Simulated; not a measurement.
Effect of the nuclear size on neutral roentgenium, [Rn] 5f14 6d10 7s1. All-electron calculation, Dirac Kohn-Sham, PBE, spin-unpolarised, spherical densities, finite nucleus; Fermi nuclear charge, rms radius 6.05 fm. Program: a radial shooting solver on a logarithmic mesh with Libxc functionals. The rms radius is varied about that value; shifts are against it.

rms radius (fm)  total energy shift (eV)  density at nucleus (e/bohr^3)  1s1/2 shift (meV)  2s1/2 shift (meV)  6s1/2 shift (meV)  6p1/2 shift (meV)  7s1/2 shift (meV)  6d5/2 shift (meV)  7p1/2 (empty) shift (meV)
5.096                               -723                      3.738e+07            -259000             -54600               -270              -38.6              -28.6               5.09                      -1.14
5.8525                              -152                      3.297e+07             -54400             -11500              -56.8              -8.15              -6.00               1.07                     -0.242
6.0522                                 0                      3.199e+07              0.000              0.000              0.000              0.000              0.000              0.000                      0.000
6.4032                               269                      3.039e+07              96100              20200                100               14.4               10.6              -1.89                      0.429
7.1658                               857                      2.744e+07             307000              64500                319               46.2               33.7              -6.04                       1.37

Slopes of the eigenvalues against <r^2> in GHz/fm^2, as finite differences over the two radii next to the reference (eigenvalue slopes, not the field-shift constants of lines): 1s1/2 5390000, 2s1/2 1140000, 6s1/2 5620, 6p1/2 809, 7s1/2 594, 6d5/2 -106, 7p1/2 (empty) 24.0.

Time and hardware: 5 timed runs behind this took 0.18 s of wall time each, on one thread (processor not recorded).
